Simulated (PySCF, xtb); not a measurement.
B(Cl)(NHMe)(OMe) (C₂H₇BClNO), SMILES CNB(Cl)OC.

GFN2-xTB run with xtb at its own geometry gives an orbital gap of 6.41 eV and a dipole moment of 5.06 D.

The structure is a stationary point at B3LYP-D3(BJ)/def2-SVP. One conformer was computed; it need not be the lowest.

Problem. What does PBE/def2-TZVP in PySCF give? (An estimate is asked for; the answer gives what the named calculation found.)

Solution. gap 5.95 eV (levels -6.07 and -0.11 eV), dipole 3.60 D.
